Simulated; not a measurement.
Program: an electronic-structure code.

input.yaml

```yaml
crystal:
  periodic: [false, false, false]
  atoms:
    - { symbol: Ge, position_ang: [-0.052531, -0.422484, 0.27018] }
    - { symbol: F, position_ang: [-0.801344, -1.702053, 1.203439] }
    - { symbol: H, position_ang: [1.462741, -0.359108, 0.538916] }
    - { symbol: F, position_ang: [-0.817433, 1.076897, 0.842145] }
    - { symbol: H, position_ang: [-0.539524, -0.586707, -1.188896] }
    - { symbol: O, position_ang: [0.437404, 0.381022, 3.193486] }
    - { symbol: H, position_ang: [-0.263413, 0.917433, 2.736029] }
magnetization:
  spin_polarized: true
  initial_magnetization: 1
basis:
  gaussian: { orbitals: def2-SVP }
hamiltonian:
  xc: revpbe
  dispersion: d4
neb:
  order_check: false
  images: 9
  f_tol: 0.03
  max_iterations: 8
  initial_path: linear
  final_atoms:
    - { symbol: Ge, position_ang: [-0.13623725, 0.05403308, 0.400402] }
    - { symbol: F, position_ang: [-1.336627, 0.33452606, 1.6869869] }
    - { symbol: H, position_ang: [1.07369193, 0.98491094, 0.62066091] }
    - { symbol: F, position_ang: [-0.9821087, 0.68838106, -1.00912358] }
    - { symbol: H, position_ang: [0.0071249, -1.46304201, 0.16115252] }
    - { symbol: O, position_ang: [0.84711662, -0.81679814, 2.72828724] }
    - { symbol: H, position_ang: [-0.04706051, -0.477011, 3.00693301] }
  n_images: 5
```

Command:

```bash
$ dft run input.yaml --threads 4 --pin off --max-ram 5120MiB --backend cpu --events-out ev --progress --plain --runs-dir out
```

Question: What happens when this is run?

Answer: The input was rejected before any iteration.

```
Error: YAML parse error: error: line 33 column 3: unknown field `n_images`, expected one of images, spring, climbing, order_check, relax_end_points, f_tol, exx_force_gate, max_iterations, max_displacement, density_extrapolation, optimiser, initial_path, freeze_fraction, magnetization_jump, magnetization_bend, levels_near_fermi, parallel_images, constraints, final_atoms
  --> <input>:33:3
   |
31 |     - { symbol: O, position_ang: [0.84711662, -0.81679814, 2.728287…
32 |     - { symbol: H, position_ang: [-0.04706051, -0.477011, 3.0069330…
33 |   n_images: 5
   |   ^ unknown field `n_images`, expected one of images, spring, climbing, order_check, relax_end_points, f_tol, exx_force_gate, max_iterations, max_displacement, density_extrapolation, optimiser, initial_path, freeze_fraction, magnetization_jump, magnetization_bend, levels_near_fermi, parallel_images, constraints, final_atoms
```

The revPBE-D4/def2-SVP path search behind this (7 atoms in its input) lasted 0.02 s of wall time on 4 threads of Arm Neoverse V2. The host was shared, so the time is rough. The program was a development build.
